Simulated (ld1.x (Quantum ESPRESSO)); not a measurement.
Results of a calculation; reference values are marked as such.
Hardness and transferability of assorted potentials

Generated with ld1.x 7.5 (TM, RRKJ, ultrasoft, PAW), atompaw 4.2 or ONCVPSP 4.0.1. The cutoff is in Ry: for ld1.x and atompaw files where the sum of valence levels is converged to 10 mRy in a Bessel basis, for ONCV files where the hardest occupied wave has 1 mHa per electron of residual kinetic energy. The error is the largest all-electron minus pseudo excitation energy over each file’s own four to seven test configurations (ionisations up to +4, promotions, holes and added fractions of an electron), all of which were solved. The labels leave out finer settings (local radius, basis sizes, second energies), which also bear on the numbers. Spin-polarised tests are not counted. The rows are a selection from randomly drawn settings: files with unsolved tests, undetermined cutoffs or missed reference levels are left out.

```csv
element,potential,cutoff (Ry),largest error (meV),bound ghosts
Li,"RRKJ, LDA (PZ), scalar-relativistic, rc 1.85/4.20 (sp), local s, core correction no, reference 2s0.5 2p0",6,+7.1,none
P,"RRKJ, LDA (PZ), non-relativistic, rc 1.35/1.75/1.40 (spd), local smoothed, core correction yes, reference 3s2 3p2.5",30,+227,none
Ni,"RRKJ, PBE, fully relativistic, rc 1.80/0.75/0.80 (spd), local s, core correction yes, reference 3p6 3d8 4s2 4p0",260,-1611,none
In,"TM, PBEsol, scalar-relativistic, rc 2.62/2.28 (sp), local p, core correction yes, reference 5s2 5p1",10,-219,none
Rn,"RRKJ, PBE, scalar-relativistic, rc 1.50/1.85/1.10 (spd), local s, core correction yes, reference 5d10 6s2 6p6",160,-259,none
```

Fill in the row for Si: RRKJ, PBE, scalar-relativistic, rc 1.55/1.70 (sp), local p, core correction no, reference 3s2 3p2.

cutoff 15 Ry, largest error +65 meV, bound ghosts: none.

Fill in the row for Mg: TM, LDA (PZ), non-relativistic, rc 1.60/2.40/2.05 (spd), local s, core correction yes, reference 3s1 3p1.

cutoff 21 Ry, largest error +12 meV, bound ghosts: none.

Fill in the row for C: PAW, LDA (PZ), non-relativistic, rc 1.35/1.30 (sp), local smoothed, core correction yes, reference 2s2 2p1.

cutoff 30 Ry, largest error -14 meV, bound ghosts: none.

Timing: 8 timed runs behind this took 0.32 to 1.5 s of wall time each (median 0.97 s), on one thread (processor not recorded).
